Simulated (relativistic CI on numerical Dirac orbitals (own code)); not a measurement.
Electric-dipole transitions in Bh5+

Calculated at this level of theory: Dirac-Coulomb-Breit CI, KLI orbitals optimised for each configuration, QED by a radiative potential, valence Slater integrals scaled by 0.85, P86 correlation energy added to each configuration (own radial code, finite nucleus).

CI space (outside the closed core [Xe] 4f14 5d10 6s2): 5f¹⁴6p⁶6d², 5f¹⁴6p⁶6d7s, 5f¹⁴6p⁶7s², 5f¹⁴6p⁶6d7p, 5f¹⁴6p⁶6d6f, 5f¹⁴6p⁶7s7p, 5f¹⁴6p⁶6f², 5f¹⁴6p⁶6d6g, 5f¹⁴6p⁶6d8s, 5f¹⁴6p⁶6d7d, 5f¹⁴6p⁵6d³, 5f¹⁴6p⁶6d8p, 5f¹⁴6p⁶6f7s, 5f¹⁴6p⁶7p², 5f¹⁴6p⁶5g², 5f¹³6p⁶6d³, 5f¹⁴6p⁶6d7f, 5f¹⁴6p⁶6d9s, 5f¹⁴6p⁶6d5g, 5f¹⁴6p⁶6d9p, 5f¹³6p⁶6d²7s, 5f¹⁴6p⁶6g², 5f¹⁴6p⁶5g7s, 5f¹⁴6p⁵6d²6f, 5f¹⁴6p⁶6f7p, 5f¹³6p⁶6d²5g, 5f¹⁴6p⁶6g7s, 5f¹³6p⁶6d²7p, 5f¹⁴6p⁵6d²7s, 5f¹⁴6p⁶5g6f, 5f¹⁴6p⁶6f6g. Double excitations out of closed p, d and f shells are left out; levels of such configurations are missing from the list, as are those of other unlisted configurations, and high levels can miss mixing partners. These lack a partner that the ground configuration has and come out too high: 5f¹³6p⁶6d²7s, 5f¹⁴6p⁵6d²6f, 5f¹³6p⁶6d²5g, 5f¹³6p⁶6d²7p, 5f¹⁴6p⁵6d²7s.

```tsv
λ vac (nm)	Lower	Upper	A (s⁻¹)	gf	Branching (%)
39.497	5f¹⁴6p⁶6d² ³F2 [1]	5f¹⁴6p⁶6d6f ¹F°3 [38]	7.53e+09	1.23e+00	41.5
39.562	5f¹⁴6p⁶6d² ³F3 [3]	5f¹⁴6p⁶6d6f ³G°4 [52]	1.05e+10	2.22e+00	60.3
39.900	5f¹⁴6p⁶6d² ³F2 [1]	5f¹⁴6p⁶6d6f ³G°3 [35]	1.33e+10	2.22e+00	75.1
40.453	5f¹⁴6p⁶6d² ¹D2 [4]	5f¹⁴6p⁶6d6f ³F°3 [54]	1.06e+10	1.81e+00	65.5
40.482	5f¹⁴6p⁶6d² ³F4 [5]	5f¹⁴6p⁶6d6f ³G°5 [55]	1.62e+10	4.39e+00	74.9
41.160	5f¹⁴6p⁶6d² ¹G4 [7]	5f¹⁴6p⁶6d6f ¹H°5 [69]	2.61e+10	7.29e+00	85.5
41.335	5f¹⁴6p⁶6d7s ³D3 [12]	5f¹⁴6p⁶6f7s ³F°4 [105]	1.64e+10	3.77e+00	99.2
42.494	5f¹⁴6p⁶6d² ³F3 [3]	5f¹⁴6p⁶6d6f ³H°4 [34]	9.61e+09	2.34e+00	89.9
42.571	5f¹⁴6p⁶6d² ³P2 [8]	5f¹⁴6p⁶6d6f ¹F°3 [59]	1.85e+10	3.53e+00	83.6
43.393	5f¹⁴6p⁶6d² ³F4 [5]	5f¹⁴6p⁶6d6f ³H°5 [39]	6.78e+09	2.10e+00	96.8
67.831	5f¹⁴6p⁶6d² ¹G4 [7]	5f¹⁴6p⁶6d7p ³D°3 [27]	6.88e+09	3.32e+00	59.6
69.305	5f¹⁴6p⁶6d² ³F4 [5]	5f¹⁴6p⁶6d7p ³F°3 [22]	4.41e+09	2.22e+00	47.2
73.630	5f¹⁴6p⁶6d7p ³F°2 [15]	5f¹⁴6p⁶6d7d ³G3 [37]	7.36e+09	4.19e+00	90.8
73.797	5f¹⁴6p⁶6d7p ³F°3 [18]	5f¹⁴6p⁶6d7d ³F4 [62]	5.80e+09	4.26e+00	79.0
84.284	5f¹⁴6p⁶6d7s ³D3 [12]	5f¹⁴6p⁶6d7p ³F°4 [25]	4.49e+09	4.31e+00	62.8
85.751	5f¹⁴6p⁶6d7s ³D2 [10]	5f¹⁴6p⁶6d7p ³F°3 [22]	3.40e+09	2.63e+00	36.4
103.24	5f¹⁴6p⁶6d6f ³H°4 [31]	5f¹⁴6p⁶6d5g ³I5 [266]	3.38e+09	5.93e+00	54.2
103.56	5f¹⁴6p⁶6d6f ³H°6 [50]	5f¹⁴6p⁶6d5g ³I7 [384]	6.49e+09	1.56e+01	99.9
103.69	5f¹⁴6p⁶6d6f ¹G°4 [49]	5f¹⁴6p⁶6d5g ¹H5 [362]	5.46e+09	9.68e+00	88.8
104.06	5f¹⁴6p⁶6d7p ³D°3 [27]	5f¹⁴6p⁶6d7d ³F4 [70]	4.06e+09	5.93e+00	77.9
105.61	5f¹⁴6p⁶6d7p ³D°2 [20]	5f¹⁴6p⁶6d7d ³F3 [44]	4.09e+09	4.79e+00	79.8
105.79	5f¹⁴6p⁶6d6f ³G°4 [52]	5f¹⁴6p⁶6d5g ³H5 [368]	4.40e+09	8.13e+00	75.2
106.57	5f¹⁴6p⁶6d7p ³F°4 [25]	5f¹⁴6p⁶6d7d ³G5 [65]	4.79e+09	8.97e+00	99.8
107.09	5f¹⁴6p⁶6d7p ³F°3 [22]	5f¹⁴6p⁶6d7d ³G4 [47]	4.37e+09	6.76e+00	86.3
107.34	5f¹⁴6p⁶6d6f ³G°3 [35]	5f¹⁴6p⁶6d5g ³H4 [255]	5.16e+09	8.02e+00	89.9
107.36	5f¹⁴6p⁶6d6f ³H°4 [34]	5f¹⁴6p⁶6d5g ¹H5 [254]	2.96e+09	5.62e+00	50.2
108.12	5f¹⁴6p⁶6d6f ³G°5 [55]	5f¹⁴6p⁶6d5g ³H6 [371]	4.51e+09	1.03e+01	79.9
108.39	5f¹⁴6p⁶6d6f ³H°5 [39]	5f¹⁴6p⁶6d5g ³I6 [277]	5.43e+09	1.24e+01	96.1
109.98	5f¹⁴6p⁶6d6f ¹F°3 [38]	5f¹⁴6p⁶6d5g ¹G4 [259]	4.16e+09	6.80e+00	73.5
117.05	5f¹⁴6p⁶6d6f ¹H°5 [69]	5f¹⁴6p⁶6d5g ¹I6 [397]	4.37e+09	1.17e+01	82.9
```

Terms are leading LS components. Brackets give the number of a level in order of energy, since labels repeat. The list gives strong lines, with weight on those to low levels, without lines whose two gauges differ by over a factor of 2.5, among the lowest 400 of 2906 levels, so that lines to higher ones, which can be the strongest, are missing. Levels whose partners in the same complex of configurations lie outside the list can be far off, and so can their lines. Rates are taken at the computed energies, electric ones in the length gauge.

At this charge configurations can still be misplaced by up to about 7 % of their energy. Levels and lines within the n = 5 or 6 shells can be off by up to 10 % or somewhat more, and those that change n by about 2 %, since core polarisation is missing.

LS names give the leading component of a level, which can be under half, so a name can repeat, a term be missing and a line seem to break the LS rules.

Time and hardware: the calculation behind this took 6.1 s of wall time on one thread of Arm Neoverse V2. The host was shared, so the time is rough.
